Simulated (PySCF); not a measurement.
Gas-phase reaction: Si(OH)₃OCH₃ + HCHO (formaldehyde) = CH₃Si(OH)₃ + 2 H + CO₂

Energies from PySCF, thermal terms from the rigid-rotor harmonic-oscillator model, ideal gas at 1 bar. † marks an energy on the PBE0/def2-TZVP geometry and frequencies. MP2 and CCSD(T) freeze the core. Open shells (unrestricted): H (multiplicity 2); the rest are closed-shell singlets. No R ln 2 is added for the mirror-image form of Si(OH)₃OCH₃, CH₃Si(OH)₃. Si(OH)₃OCH₃, CH₃Si(OH)₃: computed as isolated molecules; such fragments, hydroxides, amides, oligomers or adducts are transient or little studied in the gas. MP2 isn't extrapolated to the basis-set limit; its ΔH°(298 K) is 312.4 kJ in def2-SVP and 354.1 kJ in def2-TZVPP. CCSD(T) isn't extrapolated to the basis-set limit. The harmonic model lacks anharmonicity and excited electronic states, which grow with temperature; levels with a mode under 35 cm⁻¹ are left out. Internal rotation in Si(OH)₃OCH₃, CH₃Si(OH)₃ is treated as a harmonic vibration of one conformer, which makes the entropy rough.

ΔH° and ΔS° at 298 K: CCSD(T)/def2-SVP† 354 kJ, 199 J/K; MP2/def2-SVP† 312 kJ, 199 J/K; MP2/def2-TZVPP† 354 kJ, 199 J/K; PBE/def2-TZVP† 345 kJ, 199 J/K; PBE0/def2-SVP† 350 kJ, 199 J/K; ωB97M-V/def2-TZVP† 389 kJ, 199 J/K.

Task: With the heat capacities included, give log10 K (1 bar) at 800, 1000, 1200, 1800, 2500 K from CCSD(T)/def2-SVP†, MP2/def2-SVP†, MP2/def2-TZVPP†, PBE/def2-TZVP†, PBE0/def2-SVP†, ωB97M-V/def2-TZVP†.

Result: 
```
T (K)  CCSD(T)/def2-SVP†  MP2/def2-SVP†  MP2/def2-TZVPP†  PBE/def2-TZVP†  PBE0/def2-SVP†  ωB97M-V/def2-TZVP†
-----  -----------------  -------------  ---------------  --------------  --------------  ------------------
800                -12.1           -9.4            -12.2           -11.6           -11.9               -14.4
1000                -7.3           -5.1             -7.3            -6.9            -7.1                -9.2
1200                -4.1           -2.3             -4.1            -3.7            -3.9                -5.6
1800                 1.4            2.6              1.4             1.6             1.5                 0.4
2500                 4.5            5.3              4.4             4.6             4.5                 3.7
```
